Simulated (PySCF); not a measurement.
**BP86 on Bh⁸⁸⁺ (bohrium, charge +88)**

Configuration: [Ar] 3d1, 2D determinant. Computed with PySCF 2.14 in an uncontracted even-tempered set (16 s from 35 bohr⁻², ratio 2.5; 13 p from 45 bohr⁻², ratio 2.5; 7 d from 45 bohr⁻², ratio 2.5; 4 f from 160 bohr⁻², ratio 2.7; 3 g from 240 bohr⁻², ratio 2.7), with the spin-free X2C one-electron Hamiltonian (Gaussian nucleus).

| Property | Result |
| --- | --- |
| Total energy | -31167.53 hartree |
| One-electron energy | -33523.82 hartree |
| Hartree (Coulomb) energy | 2695.11 hartree |
| Exchange-correlation energy | -338.82 hartree |
| ⟨S²⟩ | 0.7500 |
| ⟨L²⟩ | 6.000 |
| Sum of ⟨r⟩ | 1.381 bohr |
| Sum of ⟨r²⟩ | 0.1534 bohr² |
| Traceless quadrupole moment −½Σ⟨3z² − r²⟩ along its main axis | 0.00358 e·bohr² |

```csv
shell,electrons,mean orbital energy (eV),spread (eV),"rms radius, mean of both spins (bohr)"
1s α,1,-177389.1,0,0.0118
1s β,1,-177389.0,0,0.0118
2s α,1,-41858.6,0,0.0480
2s β,1,-41851.5,0,0.0480
2p α,3,-34685.8,7.847,0.0474
2p β,3,-34679.2,14.671,0.0474
3s α,1,-16256.7,0,0.119
3s β,1,-16246.1,0,0.119
3p α,3,-14236.8,7.583,0.125
3p β,3,-14226.9,17.497,0.125
3d α,1,-12941.7,0,0.114
```

Spin-orbit coupling, absent here, splits the open shell strongly.

Densities and radii are taken from the X2C orbitals without a picture-change correction, which distorts them close to the nucleus.
